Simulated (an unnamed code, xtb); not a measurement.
# CH4AgSSi: which of two structures lies lower

Structure X is a doublet given by its coordinates and structure Y is `C[Si](S)[Ag]`, a doublet. Both are isolated molecules in the gas phase, relaxed with r2SCAN-D4/def2-SVP; the shapes shown needn't be the lowest conformers.

X (Å):

```yaml
atoms:
  - { symbol: C, position_ang: [1.0556, -0.5924, 1.7511] }
  - { symbol: Ag, position_ang: [-0.7766, -1.0041, -1.4105] }
  - { symbol: S, position_ang: [0.2287, -3.2163, -0.3064] }
  - { symbol: Si, position_ang: [-0.2591, -1.5999, 0.8806] }
  - { symbol: H, position_ang: [1.9398, -0.4511, 1.1131] }
  - { symbol: H, position_ang: [1.3704, -1.1248, 2.6660] }
  - { symbol: H, position_ang: [0.6625, 0.3918, 2.0524] }
  - { symbol: H, position_ang: [-1.4946, -1.6614, 1.7231] }
```

Close contacts (Å): C1–Si4 1.87, Ag2–S3 2.67, Ag2–Si4 2.42, S3–Si4 2.06, C1–H5 1.10, C1–H6 1.10, C1–H7 1.10, Si4–H8 1.50.

Y (Å):

```xyz
8

C    -0.1458    0.6430   -1.1392
Ag   -2.3802    0.2292    1.6908
S    -0.5945    3.3591    0.3875
Si   -1.5281    1.4761   -0.1451
H     0.1582    1.2802   -1.9867
H    -0.4843   -0.3266   -1.5365
H     0.7435    0.4647   -0.5112
H    -1.6568    3.8539    1.0608
```

Energies in hartree; the thermal terms are from r2SCAN-D4/def2-SVP harmonic frequencies (ideal gas, rigid rotor, one conformer each, 298.15 K, 1 atm) and include the zero-point energy:

```
                              X           Y
E, CCSD(T)/def2-SVP  −873.273547  −873.260545
    E, MP2/def2-SVP  −873.223587  −873.208983
  E, MP2/def2-TZVPP  −873.982118  −873.968414
  zero-point energy     0.046821     0.046916
       H(298 K) − E     0.054492     0.054907
       G(298 K) − E     0.013520     0.013052
```

Q: Correct the CCSD(T) difference for the basis set by the MP2 change, then work out ΔE, ΔE₀, ΔH and ΔG for X → Y in kcal/mol (1 Eh = 627.51 kcal/mol) and the equilibrium ratio [Y]/[X].

A: 1. Differences Y − X: CCSD(T) +0.013002, MP2 in the small set +0.014604, MP2 in the large set +0.013704 Eh.
2. ΔE = +0.013002 + (+0.013704 − (+0.014604)) = +0.012102 Eh = +7.59 kcal/mol.
3. ΔE₀ = ΔE + ΔZPE = +0.012102 + (+0.000095) Eh = +7.65 kcal/mol.
4. ΔH = ΔE + (+0.000415) Eh = +7.85 kcal/mol.
5. ΔG = ΔE + (−0.000468) Eh = +7.30 kcal/mol, so ΔS = (ΔH − ΔG)/T = +7.8 J/(mol K).
6. kT = 0.9442 mEh, so K = [Y]/[X] = exp(−ΔG/kT) = exp(−12.32) ≈ 4.5 × 10^−6.

Structure X is favoured at this temperature. An error of 1 kcal/mol in ΔG would change K by a factor of 5.4. r2SCAN-D4/def2-SVP//GFN2-xTB found them nearly level. Mirror images and further conformers aren't counted.

Other levels gave ΔE = +2.1 (GFN2-xTB); +21.1 (HF/STO-3G, GFN2-xTB geometries); +0.3 (r2SCAN-D4/def2-SVP//GFN2-xTB); +7.4 (r2SCAN-D4/def2-SVP); +8.1 (HF/def2-SVP); +9.2 (MP2/def2-SVP); +8.2 (CCSD(T)/def2-SVP) kcal/mol. Open shells are spin-unrestricted. The correlated steps freeze 11 core orbitals; the last core shell of Ag is correlated, in a basis made for valence electrons. Atoms past krypton carry core potentials in the def2 sets, without spin–orbit terms. Programs: unnamed code, xtb 6.7.1.

Wall time of the runs with 8 atoms in the input: unnamed code (12 runs), 1.4 to 60 s each. They ran on 2 threads of AMD EPYC 9B45 (Zen 5). The hosts were shared with other jobs. The unnamed code was a development build.
